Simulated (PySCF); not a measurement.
## Telling isomers of C4H10O2Si2 apart by NMR

A single conformation, non-relativistic, no solvent, averaged over atoms made equivalent by symmetry, fast rotation or ring inversion. NMR shieldings at PBE0/pcSseg-1/GIAO; coordinates at the GFN2-xTB level; PySCF.

Scale: $^{1}$H (σref 31.72), $^{13}$C (σref 186.93) vs TMS (reference shieldings calculated alike). Where no couplings were computed, multiplicities follow the n + 1 count of equivalent neighbours, and m marks all less simple cases (inequivalent or close neighbours, rings, F or P nearby). Shifts are as computed. Against solution values, carbons near 30 ppm lie about +3 ppm off and those near 130 ppm about +5 ppm. Of 1309 compounds with measured shifts, 239 miss one by over three times the rms of a fit or turn the order of signals round; such compounds aren't used in these exercises. OH and NH positions are gas-phase values without hydrogen bonding to other molecules.

(1) Tabulate the signals of `C=C[Si@@H](O)C(=C)O[SiH3]`, `C=C[Si@](O)(C=O)[SiH2]C`, `CC(=O)[Si@@H]1C[C@H]1O[SiH3]` and their relative energies.

(2) What is the quickest way to tell C=C[Si@@H](O)C(=C)O[SiH3] from C=C[Si@](O)(C=O)[SiH2]C?

(3) What is the quickest way to tell C=C[Si@](O)(C=O)[SiH2]C from CC(=O)[Si@@H]1C[C@H]1O[SiH3]?

(4) What is the quickest way to tell C=C[Si@@H](O)C(=C)O[SiH3] from CC(=O)[Si@@H]1C[C@H]1O[SiH3]?

Answers

(1) 
```tsv
SMILES	carbon types	δC	δH	E rel. (kcal/mol)
C=C[Si@@H](O)C(=C)O[SiH3]	1×C 1×CH 2×CH2	170.0, 143.9, 141.6, 105.0	6.50 (m, 1H), 6.39 (m, 1H), 6.15 (m, 1H), 5.26 (d, 1H), 5.05 (br s, 1H), 4.95 (s, 3H), 4.73 (br s, 1H), 2.10 (br s, 1H)	0.0
C=C[Si@](O)(C=O)[SiH2]C	2×CH 1×CH2 1×CH3	252.3, 144.8, 140.0, -11.9	12.31 (s, 1H), 6.66 (m, 1H), 6.42 (m, 1H), 6.40 (m, 1H), 3.95 (m, 1H), 3.86 (m, 1H), 2.20 (br s, 1H), 0.32 (m, 3H)	2.6
CC(=O)[Si@@H]1C[C@H]1O[SiH3]	1×C 1×CH 1×CH2 1×CH3	241.4, 60.9, 37.6, 12.0	4.78 (s, 3H), 4.59 (m, 1H), 3.25 (m, 1H), 2.12 (s, 3H), 1.57 (m, 1H), 1.10 (m, 1H)	32.7
```

Energies are electronic energies at PBE0/pcSseg-1 on these geometries, without zero-point or thermal terms, each for the one conformer computed, which needn't be the lowest.

(2) Both give the same number of carbon signals, but DEPT or the intensities differ. The first has an alkene carbon bearing oxygen (C) at 170.0 ppm, the second a carbonyl carbon (CH) at 252.3 ppm. In the proton spectra the most deshielded non-exchanging signals are 6.50 (m, 1H) and 12.31 (s, 1H).

(3) Both give the same number of carbon signals, but DEPT or the intensities differ. The first has a carbonyl carbon (CH) at 252.3 ppm, the second a carbonyl carbon (C) at 241.4 ppm. In the proton spectra the most deshielded non-exchanging signals are 12.31 (s, 1H) and 4.78 (s, 3H).

(4) Both give the same number of carbon signals, but DEPT or the intensities differ. The first has an alkene carbon bearing oxygen (C) at 170.0 ppm, the second a carbonyl carbon (C) at 241.4 ppm. In the proton spectra the most deshielded non-exchanging signals are 6.50 (m, 1H) and 4.78 (s, 3H).

Run times: 3 timed runs behind this (PBE0/pcSseg-1 NMR shielding; inputs of 18 atoms) needed 42 to 67 s of wall time each, on one thread of Arm Neoverse N1 or Arm Neoverse V1. The hosts were shared with other jobs, which can slow a run.
